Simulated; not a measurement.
Problem. Es+, configuration [Rn] 5f11 7s1 (the NIST ground configuration). Method: Dirac Kohn-Sham, PBEsol, spin-unpolarised, spherical densities, finite nucleus; open shells fill j = l - 1/2 first; Fermi nuclear charge, rms radius 5.85 fm (estimated from 0.836 A^(1/3) + 0.57 fm); computed with a radial shooting solver on a logarithmic mesh with Libxc functionals. Some entries of the table are withheld. Estimate them.

| orbital | occ. | eigenvalue (hartree) | <r^2> (bohr^2) |
|---|---|---|---|
| 1s1/2 | 2 | -5091.634 | 0.0002117 |
| 2s1/2 | 2 | -978.6715 | (1) |
| 2p1/2 | 2 | -947.6417 | 0.002078 |
| 2p3/2 | 4 | -743.8253 | 0.003234 |
| 3s1/2 | 2 | -252.8378 | 0.01997 |
| 3p1/2 | 2 | -238.3196 | 0.01777 |
| 3p3/2 | 4 | -190.4647 | 0.02380 |
| 3d3/2 | 4 | -167.4971 | 0.01768 |
| 3d5/2 | 6 | -158.2266 | 0.01927 |
| 4s1/2 | 2 | -67.19462 | 0.09123 |
| 4p1/2 | 2 | -60.43616 | (2) |
| 4p3/2 | 4 | -47.50203 | (3) |
| 4d3/2 | 4 | (4) | 0.1131 |
| 4d5/2 | 6 | (5) | 0.1210 |
| 4f5/2 | 6 | (6) | 0.1101 |
| 4f7/2 | 8 | (7) | 0.1137 |
| 5s1/2 | 2 | -15.52661 | 0.3746 |
| 5p1/2 | 2 | -12.74503 | 0.3996 |
| 5p3/2 | 4 | -9.41997 | 0.5156 |
| 5d3/2 | 4 | -5.33999 | 0.6272 |
| 5d5/2 | 6 | -4.84729 | 0.6756 |
| 6s1/2 | 2 | -2.36368 | 1.838 |
| 6p1/2 | 2 | -1.54299 | 2.308 |
| 6p3/2 | 4 | -1.03731 | 3.318 |
| 5f5/2 | 6 | -0.44148 | (8) |
| 5f7/2 | 5 | -0.37606 | (9) |
| 7s1/2 | 1 | -0.34692 | 13.99 |

Solution. 
(1) 2s1/2 <r^2> (bohr^2): 0.003077
(2) 4p1/2 <r^2> (bohr^2): 0.09000
(3) 4p3/2 <r^2> (bohr^2): 0.1159
(4) 4d3/2 eigenvalue (hartree): -36.78737
(5) 4d5/2 eigenvalue (hartree): -34.47761
(6) 4f5/2 eigenvalue (hartree): -20.35415
(7) 4f7/2 eigenvalue (hartree): -19.71673
(8) 5f5/2 <r^2> (bohr^2): 1.611
(9) 5f7/2 <r^2> (bohr^2): 1.769

Timing: the run behind this needed 0.22 s of wall time on one thread (processor not recorded).
